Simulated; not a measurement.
The numbers below are computed, except where a source is named.
Task: The mean radii <r> (bohr) of the occupied orbitals of an atom or ion are listed with their occupations. Level of theory: Dirac Kohn-Sham, PBE, spin-unpolarised, spherical densities, finite nucleus; Fermi nuclear charge, rms radius of each element as measured or else 0.836 A^(1/3) + 0.57 fm (a radial shooting solver on a logarithmic mesh with Libxc functionals).

| orbital | occ. | <r> |
|---|---|---|
| 1s1/2 | 2 | 0.009997 |
| 2s1/2 | 2 | 0.04099 |
| 2p1/2 | 2 | 0.03187 |
| 2p3/2 | 4 | 0.04508 |
| 3s1/2 | 2 | 0.1085 |
| 3p1/2 | 2 | 0.1003 |
| 3p3/2 | 4 | 0.1239 |
| 3d3/2 | 4 | 0.1056 |
| 3d5/2 | 6 | 0.1120 |
| 4s1/2 | 2 | 0.2330 |
| 4p1/2 | 2 | 0.2284 |
| 4p3/2 | 4 | 0.2715 |
| 4d3/2 | 4 | 0.2630 |
| 4d5/2 | 6 | 0.2745 |
| 4f5/2 | 6 | 0.2539 |
| 4f7/2 | 8 | 0.2593 |
| 5s1/2 | 2 | 0.4622 |
| 5p1/2 | 2 | 0.4700 |
| 5p3/2 | 4 | 0.5552 |
| 5d3/2 | 4 | 0.5888 |
| 5d5/2 | 6 | 0.6146 |
| 6s1/2 | 2 | 0.9544 |
| 6p1/2 | 2 | 1.023 |
| 5f5/2 | 6 | 0.7233 |
| 5f7/2 | 8 | 0.7411 |
| 6p3/2 | 4 | 1.266 |
| 7s1/2 | 1 | 2.577 |
| 6d3/2 | 4 | 1.761 |
| 6d5/2 | 6 | 1.944 |

Name the element and its charge. Open shells, if any, fill j = l - 1/2 first.

Result: Z = 111, roentgenium, charge 0: Rg in [Rn] 5f14 6d10 7s1. The 1s radius gives Z: for a bare nucleus <r> = (2 gamma + 1)/(2Z) with gamma = sqrt(1 - (Z/c)^2), 0.009788 bohr for Z = 111, and screening makes it slightly larger (0.009997 here). The occupations add up to 111, and the charge is Z minus that.

Run time: the calculation behind this took 0.3 s of wall time on one thread (processor not recorded).
